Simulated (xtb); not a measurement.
xtb input (GFN1-xTB):

```bash
xtb mol.xyz --gfn 1 --sp --chrg -1 --uhf 1
```
mol.xyz:
```
4

Al    -0.08487950    -0.01304734     0.03990889
H      1.05809656    -0.36792410     1.15641379
H      0.01896754     1.55260936    -0.42576253
H      0.02636943    -1.01506980    -1.24946679
```

Output:

```
-----------------------------------------------------------
     |                   =====================                   |
     |                           x T B                           |
     |                   =====================                   |
     |                         S. Grimme                         |
     |          Mulliken Center for Theoretical Chemistry        |
     |                    University of Bonn                     |
      -----------------------------------------------------------

   xtb is free software: you can redistribute it and/or modify it under
   the terms of the GNU Lesser General Public License as published by
   the Free Software Foundation, either version 3 of the License, or
   (at your option) any later version.

   xtb is distributed in the hope that it will be useful,
   but WITHOUT ANY WARRANTY; without even the implied warranty of
   MERCHANTABILITY or FITNESS FOR A PARTICULAR PURPOSE.  See the
   GNU Lesser General Public License for more details.

   Cite this work as:
   * C. Bannwarth, E. Caldeweyher, S. Ehlert, A. Hansen, P. Pracht,
     J. Seibert, S. Spicher, S. Grimme, WIREs Comput. Mol. Sci., 2020, 11,
     e01493. DOI: 10.1002/wcms.1493

   for GFN2-xTB:
   * C. Bannwarth, S. Ehlert and S. Grimme., J. Chem. Theory Comput., 2019,
     15, 1652-1671. DOI: 10.1021/acs.jctc.8b01176
   for GFN1-xTB:
   * S. Grimme, C. Bannwarth, P. Shushkov, J. Chem. Theory Comput., 2017,
     13, 1989-2009. DOI: 10.1021/acs.jctc.7b00118
   for GFN0-xTB:
   * P. Pracht, E. Caldeweyher, S. Ehlert, S. Grimme, ChemRxiv, 2019, preprint.
     DOI: 10.26434/chemrxiv.8326202.v1
   for GFN-FF:
   * S. Spicher and S. Grimme, Angew. Chem. Int. Ed., 2020, 59, 15665-15673.
     DOI: 10.1002/anie.202004239

   for ALPB and GBSA implicit solvation:
   * S. Ehlert, M. Stahn, S. Spicher, S. Grimme, J. Chem. Theory Comput.,
     2021, 17, 4250-4261. DOI: 10.1021/acs.jctc.1c00471

   for ddCOSMO and CPCM-X implicit solvation:
   * M. Stahn, S. Ehlert, S. Grimme, J. Phys. Chem. A,
     2023, XX, XXXX-XXXX. DOI: 10.1021/acs.jpca.3c04382

   for DFT-D4:
   * E. Caldeweyher, C. Bannwarth and S. Grimme, J. Chem. Phys., 2017,
     147, 034112. DOI: 10.1063/1.4993215
   * E. Caldeweyher, S. Ehlert, A. Hansen, H. Neugebauer, S. Spicher,
     C. Bannwarth and S. Grimme, J. Chem. Phys., 2019, 150, 154122.
     DOI: 10.1063/1.5090222
   * E. Caldeweyher, J.-M. Mewes, S. Ehlert and S. Grimme, Phys. Chem. Chem. Phys.
     2020, 22, 8499-8512. DOI: 10.1039/D0CP00502A

   for sTDA-xTB:
   * S. Grimme and C. Bannwarth, J. Chem. Phys., 2016, 145, 054103.
     DOI: 10.1063/1.4959605

   in the mass-spec context:
   * V. Asgeirsson, C. Bauer and S. Grimme, Chem. Sci., 2017, 8, 4879.
     DOI: 10.1039/c7sc00601b
   * J. Koopman and S. Grimme, ACS Omega 2019, 4, 12, 15120-15133.
     DOI: 10.1021/acsomega.9b02011

   for metadynamics refer to:
   * S. Grimme, J. Chem. Theory Comput., 2019, 155, 2847-2862
     DOI: 10.1021/acs.jctc.9b00143

   for SPH calculations refer to:
   * S. Spicher and S. Grimme, J. Chem. Theory Comput., 2021, 17, 1701-1714
     DOI: 10.1021/acs.jctc.0c01306

   for ONIOM refer to:
   * C. Plett, A. Katbashev, S. Ehlert, S. Grimme, M. Bursch,
     Phys. Chem. Chem. Phys., 2023, 25, 17860-17868. DOI: 10.1039/D3CP02178E

   for DIPRO refer to:
   * J. Kohn, N. Gildemeister, S. Grimme, D. Fazzi, A. Hansen,
     J. Chem. Phys., 2023, just accepted.

   for PTB refer to:
   * S. Grimme, M. Mueller, A. Hansen, J. Chem. Phys., 2023, 158, 124111.
     DOI: 10.1063/5.0137838

   with help from (in alphabetical order)
   P. Atkinson, C. Bannwarth, F. Bohle, G. Brandenburg, E. Caldeweyher
   M. Checinski, S. Dohm, S. Ehlert, S. Ehrlich, I. Gerasimov, C. Hölzer
   A. Katbashev, J. Kohn, J. Koopman, C. Lavigne, S. Lehtola, F. März, M. Müller,
   F. Musil, H. Neugebauer, J. Pisarek, C. Plett, P. Pracht, F. Pultar,
   J. Seibert, P. Shushkov, S. Spicher, M. Stahn, M. Steiner, T. Strunk,
   J. Stückrath, T. Rose, and J. Unsleber

   ID    Z sym.   atoms
    1   13 Al     1
    2    1 H      2-4

           -------------------------------------------------
          |                Calculation Setup                |
           -------------------------------------------------

           -------------------------------------------------
          |                 G F N 1 - x T B                 |
           -------------------------------------------------

        Reference                      10.1021/acs.jctc.7b00118
      * Hamiltonian:
        H0-scaling (s, p, d)           1.850000    2.250000    2.000000
        zeta-weighting                 0.000000
      * Dispersion:
        s8                             2.400000
        a1                             0.630000
        a2                             5.000000
        s9                             0.000000
      * Repulsion:
        kExp                           1.500000
        rExp                           1.000000
      * Coulomb:
        alpha                          2.000000
        third order                    atomic
        anisotropic                    false
      * Halogen bond correction:
        rad-scale                      1.300000
        damping                        0.440000

          ...................................................
          :                      SETUP                      :
          :.................................................:
          :  # basis functions                  16          :
          :  # atomic orbitals                  15          :
          :  # shells                            9          :
          :  # electrons                         7          :
          :  # halogen bonds                     0          :
          :  max. iterations                   250          :
          :  Hamiltonian                  GFN1-xTB          :
          :  restarted?                      false          :
          :  GBSA solvation                  false          :
          :  PC potential                    false          :
          :  electronic temp.          300.0000000     K    :
          :  accuracy                    1.0000000          :
          :  -> integral cutoff          0.2500000E+02      :
          :  -> integral neglect         0.1000000E-07      :
          :  -> SCF convergence          0.1000000E-05 Eh   :
          :  -> wf. convergence          0.2000000E-04 e    :
          :  Broyden damping             0.4000000          :
          :  net charge                         -1          :
          :  unpaired electrons                  1          :
          ...................................................

 iter      E             dE          RMSdq      gap      omega  full diag
   1     -3.0241429 -0.302414E+01  0.406E+00    4.88       0.0  T
   2     -3.0241464 -0.353943E-05  0.243E+00    4.89       1.0  T
   3     -3.0241487 -0.232339E-05  0.234E-02    4.89       2.1  T
   4     -3.0241488 -0.202646E-07  0.119E-02    4.89       4.2  T
   5     -3.0241488 -0.673936E-08  0.135E-04    4.89     371.5  T
   6     -3.0241488  0.323297E-12  0.811E-05    4.89     616.6  T

   *** convergence criteria satisfied after 6 iterations ***

         #    Occupation            Energy/Eh            Energy/eV
      -------------------------------------------------------------
         1        2.0000           -0.2956072              -8.0439
         2        2.0000           -0.2091955              -5.6925
         3        2.0000           -0.2091955              -5.6925
         4        1.0000           -0.0481349              -1.3098 (HOMO)
         5                          0.1317488               3.5851 (LUMO)
         6                          0.1347423               3.6665
         7                          0.1347423               3.6665
         8                          0.1474309               4.0118
         9                          0.1474309               4.0118
       ...                                ...                  ...
        15                          1.0956890              29.8152
      -------------------------------------------------------------
                  HL-Gap            0.1798836 Eh            4.8949 eV
             Fermi-level           -0.0434291 Eh           -1.1818 eV

 SCC (total)                   0 d,  0 h,  0 min,  0.004 sec
 SCC setup                      ...        0 min,  0.000 sec (  3.766%)
 Dispersion                     ...        0 min,  0.000 sec (  1.496%)
 classical contributions        ...        0 min,  0.000 sec (  0.695%)
 integral evaluation            ...        0 min,  0.001 sec ( 24.263%)
 iterations                     ...        0 min,  0.001 sec ( 36.127%)
 molecular gradient             ...        0 min,  0.001 sec ( 27.413%)
 printout                       ...        0 min,  0.000 sec (  5.661%)

         :::::::::::::::::::::::::::::::::::::::::::::::::::::
         ::                     SUMMARY                     ::
         :::::::::::::::::::::::::::::::::::::::::::::::::::::
         :: total energy              -3.017298341172 Eh    ::
         :: gradient norm              0.076074124408 Eh/a0 ::
         :: HOMO-LUMO gap              4.894883083797 eV    ::
         ::.................................................::
         :: SCC energy                -3.024148765825 Eh    ::
         :: -> electrostatic           0.124762902269 Eh    ::
         :: repulsion energy           0.007262824353 Eh    ::
         :: dispersion energy         -0.000412399700 Eh    ::
         :: halogen bond corr.         0.000000000000 Eh    ::
         :: add. restraining           0.000000000000 Eh    ::
         :: total charge              -1.000000000000 e     ::
         :::::::::::::::::::::::::::::::::::::::::::::::::::::

           -------------------------------------------------
          |                Property Printout                |
           -------------------------------------------------

    * Orbital Energies and Occupations

         #    Occupation            Energy/Eh            Energy/eV
      -------------------------------------------------------------
         1        2.0000           -0.2956072              -8.0439
         2        2.0000           -0.2091955              -5.6925
         3        2.0000           -0.2091955              -5.6925
         4        1.0000           -0.0481349              -1.3098 (HOMO)
         5                          0.1317488               3.5851 (LUMO)
         6                          0.1347423               3.6665
         7                          0.1347423               3.6665
         8                          0.1474309               4.0118
         9                          0.1474309               4.0118
        10                          0.1880849               5.1181
        11                          0.1880849               5.1181
        12                          0.2038184               5.5462
        13                          0.4642413              12.6326
        14                          1.0956890              29.8152
        15                          1.0956890              29.8152
      -------------------------------------------------------------
                  HL-Gap            0.1798836 Eh            4.8949 eV
             Fermi-level           -0.0434291 Eh           -1.1818 eV

  Mulliken/CM5 charges         n(s)   n(p)   n(d)
     1Al   -0.31501 -0.50905   1.570  1.533  0.212
     2H    -0.22833 -0.16365   1.228  0.000  0.000
     3H    -0.22833 -0.16365   1.228  0.000  0.000
     4H    -0.22833 -0.16365   1.228  0.000  0.000

Wiberg/Mayer (AO) data.
largest (>0.10) Wiberg bond orders for each atom

 ---------------------------------------------------------------------------
     #   Z sym  total        # sym  WBO       # sym  WBO       # sym  WBO
Note: The following floating-point exceptions are signalling: IEEE_DENORMAL
normal termination of xtb
 ---------------------------------------------------------------------------
     1  13 Al   2.632 --     4 H    0.877     2 H    0.877     3 H    0.877
     2   1 H    0.942 --     1 Al   0.877
     3   1 H    0.942 --     1 Al   0.877
     4   1 H    0.942 --     1 Al   0.877
 ---------------------------------------------------------------------------

Topologies differ in total number of bonds
Writing topology from bond orders to xtbtopo.mol

 dipole moment from electron density (au)
     X       Y       Z
  -0.2076  -0.0319   0.0976  total (Debye):    0.589

           -------------------------------------------------
          | TOTAL ENERGY               -3.017298341172 Eh   |
          | GRADIENT NORM               0.076074124408 Eh/α |
          | HOMO-LUMO GAP               4.894883083797 eV   |
           -------------------------------------------------

------------------------------------------------------------------------
------------------------------------------------------------------------
 total:
 SCF:
```
